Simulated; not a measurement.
`C[CH2][Ga]([F])[F]` + `[F][GeH]` → `C[CH2][Ge][F]` + `[F][GaH][F]`  (formal exchange of groups at a C–Ga bond)

Computed with an electronic-structure code on PBE0-D4/def2-TZVP structures; ΔE is electronic, products minus reactants. CBS: MP2 limit from def2 TZ/QZ plus the TZ coupled-cluster correction, frozen cores. DFT in def2-TZVPP. B3LYP here is the variant with VWN-RPA as its local correlation; programs differ in this. For Ga, Ge outer-core shells are correlated without core-valence functions, which leaves a few kJ/mol of doubt a bond. Scalar relativity is left out up to krypton. One conformer a species, not always the lowest.

(1) Is it downhill or uphill in electronic energy at CCSD(T)/CBS, and by how much? (Estimate.)

(2) What do these levels give: PBE-D4, r2SCAN-D4, B3LYP-D4, r2SCAN0-D4, CAM-B3LYP-D4, B2PLYP, BLYP, r2SCAN, LC-ωPBE, HF/def2-TZVPP, SCS-MP2/def2-TZVPP, SCS-MP2/def2-QZVPP? (Best estimate.)

Largest T1 diagnostic among the species: 0.015.

## Answers

(1) The program gave: Downhill: ΔE = -0.05 eV.

(2) The calculation gave: PBE-D4 -0.05, r2SCAN-D4 -0.08, B3LYP-D4 -0.04, r2SCAN0-D4 -0.07, CAM-B3LYP-D4 -0.05, B2PLYP -0.05, BLYP -0.01, r2SCAN -0.08, LC-ωPBE -0.05, HF/def2-TZVPP -0.02, SCS-MP2/def2-TZVPP -0.06, SCS-MP2/def2-QZVPP -0.06 eV.

Leaving LDA and LC-ωPBE aside and taking each functional with its dispersion term where it has one, the values, not all of them listed here, spread over 0.04 eV, from B97M-V to BLYP-D4. LDA lies −0.06 eV from PBE without D4. In def2-TZVPP, CCSD(T) changes the Hartree–Fock value by −0.03 eV (the triples alone add −0.01 eV) and MP2 changes it by −0.06 eV.

Wall times of runs on species here (3 to 10 atoms): BLYP-D4/def2-TZVPP single point (4 runs), 0.6 to 2.2 s each on 2 to 4 threads; LC-wPBE/def2-TZVPP single point (3 runs), 0.65 to 2.8 s each on 4 threads; MP2/def2-QZVPP single point (2 runs), 20 to 25 s each on 4 threads; PBE0-D4/def2-TZVP vibrational analysis (4 runs), 9 s to 2.6 min each on 2 to 4 threads. They ran on Arm Neoverse V1 or Arm Neoverse V2 (where recorded). Some hosts were shared with other jobs. The program was a development build.
